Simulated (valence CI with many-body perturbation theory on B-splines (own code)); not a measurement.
Mc CXI: E2, E3, M1, M2 decay

Level of theory: valence CI with perturbative core correlation (CI+MBPT): three valence electrons over a frozen Dirac-Fock core [He], a basis of 11 s, 11 p, 10 d, 8 f, 5 g, 2 h functions for each j, with the one-electron correlation potential Σ1, the two-electron term Σ2, the three-electron term Σ3, Breit, model QED; selected CI, second order for the rest, scaled by the run's own slope (own B-spline code, finite nucleus).

The last digits are not significant, and no measured levels were compared; by estimate large intervals hold to a few tenths of a per cent, small ones and those within an open d or f shell to about a per cent. The start configuration was taken from a lighter ion of the sequence.

Lines 51 to 100 of 120 in falling wavelength, among levels below 428640 × 10³ cm⁻¹, chosen from the decays that carry over 1 % of a level's rate. Wavelengths and rates use the calculated energies. Electric multipoles are in the length gauge with retardation, E1 and E2 with the static RPA response of the core. M1 uses the relativistic operator with retardation. Weak lines are less certain than strong ones. Lines between different terms over intervals too small for the method are left out, as are lines whose strength nearly cancels.

Levels are named by their leading jj configuration (3d3/2^4 stands for four electrons in 3d with j = 3/2), which in mixed levels can hold well under half, so a name can repeat and another be missing. Letters in brackets count levels of one name in rising energy.

```tsv
λ vac (Å)	Upper	Lower	Type	A (s⁻¹)	Branch %
0.3679	(2s 2p1/2 4f7/2) J=9/2	(2s 2p1/2 2p3/2) J=5/2	E2	9.95e+13	4.6
0.3679	(2s 2p1/2 4f7/2) J=7/2 [b]	(2s 2p1/2 2p3/2) J=5/2	E2	2.27e+13	1.0
0.3675	(2s^2 4f7/2) J=7/2	(2s^2 2p3/2) J=3/2	E2	9.94e+13	4.5
0.3331	(2s 2p1/2 5p3/2) J=5/2	(2s 2p1/2 2p3/2) J=5/2	E2	2.49e+12	1.1
0.3328	(2s^2 5p3/2) J=3/2	(2s^2 2p3/2) J=3/2	E2	4.43e+12	1.9
0.3325	(2s 2p1/2 5f7/2) J=7/2 [a]	(2s 2p1/2 2p3/2) J=3/2 [b]	E2	1.80e+13	1.6
0.3322	(2s 2p1/2 5f7/2) J=5/2	(2s 2p1/2 2p3/2) J=1/2	E2	4.36e+13	3.8
0.3321	(2s 2p1/2 5f7/2) J=7/2 [b]	(2s 2p1/2 2p3/2) J=3/2 [b]	E2	3.63e+13	3.2
0.3321	(2s 2p1/2 5f7/2) J=5/2	(2s 2p1/2 2p3/2) J=3/2 [b]	E2	1.41e+13	1.2
0.3321	(2p1/2^2 5f7/2) J=7/2	(2p1/2^2 2p3/2) J=3/2	E2	6.81e+13	5.9
0.3314	(2s 2p1/2 5f5/2) J=5/2 [a]	(2s 2p1/2 2p3/2) J=3/2 [a]	E2	1.25e+13	1.0
0.3314	(2s 2p1/2 5f5/2) J=7/2	(2s 2p1/2 2p3/2) J=5/2	E2	1.38e+13	1.2
0.3311	(2s^2 5f5/2) J=5/2	(2s^2 2p3/2) J=3/2	E2	1.76e+13	1.4
0.3307	(2s 2p1/2 5f7/2) J=7/2 [a]	(2s 2p1/2 2p3/2) J=3/2 [a]	E2	5.04e+13	4.4
0.3307	(2s 2p1/2 5f7/2) J=9/2	(2s 2p1/2 2p3/2) J=5/2	E2	6.98e+13	6.1
0.3307	(2s 2p1/2 5f7/2) J=7/2 [b]	(2s 2p1/2 2p3/2) J=5/2	E2	1.60e+13	1.4
0.3304	(2s 2p1/2 5f7/2) J=7/2 [b]	(2s 2p1/2 2p3/2) J=3/2 [a]	E2	1.55e+13	1.3
0.3304	(2s^2 5f7/2) J=7/2	(2s^2 2p3/2) J=3/2	E2	6.84e+13	6.0
0.3302	(2s 2p1/2 3p3/2) J=3/2 [a]	(2s 2p1/2^2) J=1/2	E2	9.09e+12	1.7
0.3300	(2s 2p1/2 3p3/2) J=5/2	(2s 2p1/2^2) J=1/2	E2	2.13e+13	8.0
0.3283	(2s 2p3/2 3p3/2) J=7/2	(2s 2p1/2 2p3/2) J=5/2	E2	9.90e+12	3.6
0.3283	(2s 2p3/2 3p3/2) J=7/2	(2s 2p1/2 2p3/2) J=5/2	M1	5.88e+12	2.1
0.3282	(2s^2 3p3/2) J=3/2	(2s^2 2p1/2) J=1/2	E2	2.83e+13	8.5
0.3282	(2s^2 3p3/2) J=3/2	(2s^2 2p1/2) J=1/2	M1	5.61e+12	1.7
0.3281	(2s 2p3/2 3p3/2) J=3/2 [a]	(2s 2p1/2 2p3/2) J=5/2	E2	2.06e+13	1.5
0.3280	(2s 2p3/2 3p3/2) J=7/2	(2s 2p1/2 2p3/2) J=3/2 [a]	E2	1.63e+13	5.9
0.3278	(2s 2p3/2 3p3/2) J=5/2 [a]	(2s 2p1/2 2p3/2) J=5/2	E2	1.68e+13	1.3
0.3276	(2s 2p3/2 3p3/2) J=1/2 [b]	(2s 2p1/2 2p3/2) J=3/2 [b]	E2	2.44e+13	1.3
0.3255	(2s 2p1/2 3d3/2) J=3/2 [a]	(2s^2 2p1/2) J=1/2	E2	7.43e+13	1.9
0.3254	(2p1/2 2p3/2 3d3/2) J=5/2 [a]	(2s 2p1/2 2p3/2) J=1/2	E2	6.22e+13	2.2
0.3252	(2s 2p1/2 3d3/2) J=5/2	(2s^2 2p1/2) J=1/2	E2	2.09e+14	10.4
0.3252	(2p1/2 2p3/2 3d3/2) J=7/2	(2s 2p1/2 2p3/2) J=3/2 [b]	E2	1.49e+14	6.5
0.3251	(2p1/2^2 3d3/2) J=3/2	(2s 2p1/2^2) J=1/2	E2	2.66e+14	11.6
0.3246	(2s 2p3/2 3d3/2) J=7/2	(2s^2 2p3/2) J=3/2	E2	1.99e+14	1.6
0.3239	(2p1/2 2p3/2 3d3/2) J=5/2 [a]	(2s 2p1/2 2p3/2) J=5/2	E2	9.58e+13	3.4
0.3238	(2p1/2 2p3/2 3d3/2) J=7/2	(2s 2p1/2 2p3/2) J=5/2	E2	1.03e+14	4.5
0.3237	(2p1/2 2p3/2 3d3/2) J=5/2 [a]	(2s 2p1/2 2p3/2) J=3/2 [a]	E2	9.18e+13	3.2
0.3236	(2p1/2 2p3/2 3d3/2) J=3/2 [a]	(2s 2p1/2 2p3/2) J=3/2 [a]	E2	1.97e+14	3.2
0.3236	(2p1/2 2p3/2 3d3/2) J=3/2 [b]	(2s 2p1/2 2p3/2) J=5/2	E2	2.27e+14	1.5
0.3234	(2p1/2 2p3/2 3d3/2) J=1/2 [a]	(2s 2p1/2 2p3/2) J=3/2 [a]	E2	2.40e+14	4.4
0.3234	(2p1/2 2p3/2 3d3/2) J=1/2 [b]	(2s 2p1/2 2p3/2) J=5/2	E2	2.59e+14	1.7
0.3230	(2s 2p3/2 3d3/2) J=1/2 [b]	(2s^2 2p3/2) J=3/2	E2	1.94e+14	1.3
0.3209	(2s 2p3/2 3d5/2) J=9/2	(2s 2p1/2 2p3/2) J=5/2	M2	2.78e+12	14.3
0.3209	(2s 2p3/2 3d5/2) J=9/2	(2s 2p1/2 2p3/2) J=5/2	E3	4.11e+11	2.1
0.3206	(2s 2p3/2 3d5/2) J=9/2	(2s 2p1/2 2p3/2) J=3/2 [a]	E3	8.81e+11	4.5
0.3186	(2s 2p1/2 3d5/2) J=5/2 [b]	(2s^2 2p1/2) J=1/2	E2	2.78e+14	2.8
0.3185	(2p1/2^2 3d5/2) J=5/2	(2s 2p1/2^2) J=1/2	E2	2.62e+14	2.7
0.3185	(2s 2p1/2 3d5/2) J=3/2	(2s^2 2p1/2) J=1/2	E2	3.29e+14	3.3
0.2676	(2s 2p1/2 4p3/2) J=5/2	(2s 2p1/2^2) J=1/2	E2	1.04e+13	3.6
0.2665	(2s^2 4p3/2) J=3/2	(2s^2 2p1/2) J=1/2	E2	1.35e+13	4.5
```

Timing: the calculation behind this needed 1.8 min (wall time) on one thread of AMD EPYC 7R43 (Zen 3). The host was shared, so the time is rough.
